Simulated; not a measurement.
Reactions of `COBC=O`.

Gas-phase electronic energies from the program, PBE0-D4/def2-TZVP geometries. CCSD(T)/CBS is the MP2 limit (def2-TZVPP, def2-QZVPP) plus CCSD(T) − MP2 in def2-TZVPP, frozen cores. This one scheme is used for every species. Functionals use def2-TZVPP. Elements past krypton have def2 core potentials. For Br, Ge, Te outer-core shells are correlated without core-valence functions, which leaves a few kJ/mol of doubt a bond. Scalar relativity is left out up to krypton. One conformer a species, not always the lowest.

```json
{"reaction": "`COBC=O` + `[CH3][GeH2][Cl]` → `CBC=O` + `C[O][GeH2][Cl]`", "r2SCAN-D4 (kJ/mol)": "107", "ωB97M-V (kJ/mol)": "114"}
{"reaction": "`COBC=O` + H–F → `COBF` + `C=O`", "r2SCAN-D4 (kJ/mol)": "-156", "ωB97M-V (kJ/mol)": "-154"}
{"reaction": "`COBC=O` + `[F][Ge]([SH])([Cl])[Cl]` → `O=CBCl` + `C[O][Ge]([F])([SH])[Cl]`", "r2SCAN-D4 (kJ/mol)": "85", "ωB97M-V (kJ/mol)": "89"}
{"reaction": "`COBC=O` + `C=[C](Cl)[AlH][CH3]` → `C=C(Cl)BOC` + `[CH3][AlH][CH]=O`", "r2SCAN-D4 (kJ/mol)": "4", "ωB97M-V (kJ/mol)": "5"}
{"reaction": "`COBC=O` → `BOC1CO1`", "r2SCAN-D4 (kJ/mol)": "72", "ωB97M-V (kJ/mol)": "77"}
{"reaction": "`COBC=O` → `BC=O` + `C=O`", "r2SCAN-D4 (kJ/mol)": "260", "ωB97M-V (kJ/mol)": "264"}
{"reaction": "`COBC=O` → `CBOC=O`", "r2SCAN-D4 (kJ/mol)": "-119", "ωB97M-V (kJ/mol)": "-110"}
{"reaction": "`COBC=O` + `[SiH3][Te]CCl` → `COBCCl` + `O=C[Te][SiH3]`", "r2SCAN-D4 (kJ/mol)": "-75", "ωB97M-V (kJ/mol)": "-53"}
{"reaction": "`COBC=O` + HBr → `O=CBBr` + CH₃OH", "r2SCAN-D4 (kJ/mol)": "67", "ωB97M-V (kJ/mol)": "74"}
{"reaction": "`COBC=O` + HCl → `COBCl` + `C=O`", "r2SCAN-D4 (kJ/mol)": "-99", "ωB97M-V (kJ/mol)": "-96"}
```

**Question.** Give the CCSD(T)/CBS values in the same order. (An estimate is asked.)

**Answer.** Computed: 116, -146, 84, 6, 83, 263, -105, -51, 68, -93 kJ/mol.

Largest T1 diagnostic: 0.021, for `BC=O`.

Wall-clock times of runs on species here (2 to 12 atoms): PBE0-D4/def2-TZVPP single point (24 runs), 0.15 to 8.5 s each on 2 to 4 threads, plus one NVIDIA H100 GPU for one of the runs; PBE0-D4/def2-TZVP vibrational analysis (19 runs), 1.2 s to 5.1 min each on 2 to 4 threads. They ran on various AMD EPYC, Arm Neoverse and Intel Xeon processors (where recorded). Some hosts and some GPUs were shared with other jobs. The program was a development build.
